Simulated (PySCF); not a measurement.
**Calculated NMR data**

[PySCF: NMR shieldings at PBE0/pcSseg-1/GIAO; structure optimised with GFN2-xTB; rapidly exchanging positions averaged; no relativistic terms; one conformer; no solvent model]

Shifts are taken against calculated references (same method and geometry level): TMS for 1H (31.72 ppm) and 13C (186.93 ppm). Splittings of carbon signals by F and P are missing where no couplings were computed. Where no couplings were computed, multiplicities follow the n + 1 count of equivalent neighbours, and m marks all less simple cases (inequivalent or close neighbours, rings, F or P nearby). Shifts are as computed. Against solution values, carbons near 30 ppm lie about +3 ppm off and those near 130 ppm about +5 ppm. Of 1211 compounds with measured shifts, 218 miss one by over three times the rms of a fit or turn the order of signals round; such compounds aren't used in these exercises.

Compound 1 (C7H8NP). 1H NMR (400 MHz, computed): δ 10.50 (m, 1H), 9.43 (m, 1H), 7.78 (m, 1H), 7.22 (m, 1H), 6.16 (m, 1H), 2.61 (s, 3H). 13C{1H} NMR (computed): δ 187.2 (CH), 176.7 (CH), 154.9 (C), 139.3 (CH), 134.5 (C), 132.9 (CH2), 26.5 (CH3). Structure: `C=Cc1ncpcc1C`.

Compound 2 (C7H12O2Si). 1H NMR (400 MHz, computed): δ 7.39 (m, 1H), 7.27 (m, 1H), 6.24 (m, 1H), 0.25 (s, 9H). 13C{1H} NMR (computed): δ 151.7, 145.2, 133.7, 109.8, 0.9. Structure: SMILES C[Si](C)(C)Oc1ccoc1.

Run times: of two timed runs behind this (PBE0/pcSseg-1 NMR shielding; inputs of 17 to 22 atoms), the shorter took 55 s of wall time and the longer 1.9 min, on one thread (processor not recorded).
